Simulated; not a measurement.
Born–Oppenheimer molecular dynamics of BClFH2N (6 atoms, charge 0, multiplicity 1). It starts from a relaxed structure.

Method: RKS PBE-D4/def2-SVP.

```json
{
 "ensemble": "NVT, Nosé–Hoover chain",
 "time step": "2.5 fs",
 "steps asked": "40",
 "set temperature": "500 K",
 "thermostat": "time constant 300 fs, chain length 3",
 "seed": "223809"
}
```

First frame:

```xyz
6
Properties=species:S:1:pos:R:3
B 0.048 -0.043 -0.060
F -0.028 -0.579 1.166
N 1.265 -0.007 -0.750
H 2.126 -0.382 -0.351
H 1.359 0.391 -1.682
Cl -1.436 0.619 -0.787
```

Question: What does the run give?

Answer: All steps were run.

- steps done: 40
- time covered: 100 fs
- mean temperature over the second half: 16931 K
- spread of the potential energy over the second half: 284.9 meV per atom
- mean potential energy of the second half above the start: 2164.1 meV per atom

The conserved energy changed by up to 24000 meV per atom, so the integration failed: the time step of 2.5 fs is too long for the fastest motions that this run met, and the later frames carry no physical meaning.

Question: What happens to the structure?

Answer: Parted: N3–H4 1.02 → 56.45 Å, N3–H5 1.02 → 4.93 Å. It ends as BClFN + H + H. Pairs count as bonded within 1.25 times the sum of covalent radii (0.12 Å more for H–H). Another seed would give other details.

Question: How do temperature and energy run in time?

Answer: 
| time (fs) | T (K) | potential energy less start (eV) | conserved less start (meV/atom) |
| --- | --- | --- | --- |
| 0.0 | 500 | 0.000 | 0.00 |
| 5.0 | 1027 | 1.240 | 252.08 |
| 10.0 | 2251 | 0.209 | 185.74 |
| 15.0 | 242965 | 7.343 | 22476.01 |
| 20.0 | 193875 | 8.505 | 22544.67 |
| 25.0 | 132451 | 9.525 | 22547.99 |
| 30.0 | 93978 | 10.269 | 22542.26 |
| 35.0 | 73218 | 10.292 | 22565.09 |
| 40.0 | 59728 | 9.545 | 22564.52 |
| 45.0 | 48946 | 8.670 | 22556.89 |
| 50.0 | 40093 | 7.665 | 22524.15 |
| 55.0 | 39602 | 10.536 | 23755.61 |
| 60.0 | 26979 | 12.823 | 23720.49 |
| 65.0 | 20464 | 13.307 | 23715.83 |
| 70.0 | 15275 | 13.971 | 23719.38 |
| 75.0 | 12614 | 13.830 | 23716.97 |
| 80.0 | 10432 | 13.730 | 23712.35 |
| 85.0 | 8223 | 14.002 | 23717.70 |
| 90.0 | 7255 | 13.732 | 23711.98 |
| 95.0 | 5569 | 14.066 | 23717.52 |
| 100.0 | 5335 | 13.671 | 23709.61 |

Run time: 66 s on 1 thread of Arm Neoverse V2, with other jobs on the host, peak memory 0.11 GiB.
